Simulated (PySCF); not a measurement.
C5H9N, SMILES C=C(C)/N=C/C. Heavy atoms are numbered as in [CH2:1]=[C:2]([CH3:3])/[N:4]=[CH:5]/[CH3:6]. Hydrogens are named by the atom that carries them.

Coordinates come from a B3LYP-D3(BJ)/def2-SVP optimisation. The structure was generated by enumeration; whether it is a known compound was not checked. One conformer was computed; it need not be the lowest.

These are M06-2X/def2-TZVP (PySCF) values and carry that method's errors.

ESP charges are fitted to the potential on shells at 1.4 to 2.0 van der Waals radii. Atomic charges (e), one atom of each kind:

```csv
atom,ESP fit,Löwdin,Mulliken,IAO,meta-Löwdin
C1 (CH2),-0.74,-0.22,-0.38,-0.38,-0.33
C2,0.60,-0.30,0.20,0.13,0.13
C3 (CH3),-0.75,-0.27,-0.44,-0.42,-0.33
N4,-0.57,0.15,-0.21,-0.28,-0.25
C5 (CH),0.46,-0.23,-0.02,0.06,0.07
C6 (CH3),-0.50,-0.30,-0.41,-0.43,-0.34
H on C1,0.23,0.13,0.12,0.15,0.12
H on C3,0.20,0.13,0.14,0.15,0.12
H on C5,-0.02,0.13,0.12,0.11,0.08
H on C6,0.14,0.13,0.15,0.15,0.12
```

Question: Give the Mayer and Wiberg (Löwdin basis) orders of the bonds. (The exact figures need the calculation; the answer reports its results.)

Answer: 
```tsv
bond	Mayer	Wiberg
C1–C2	1.81	2.02
C2–C3	0.95	1.23
C2–N4	1.01	1.36
N4–C5	1.94	2.20
C5–C6	0.95	1.33
```
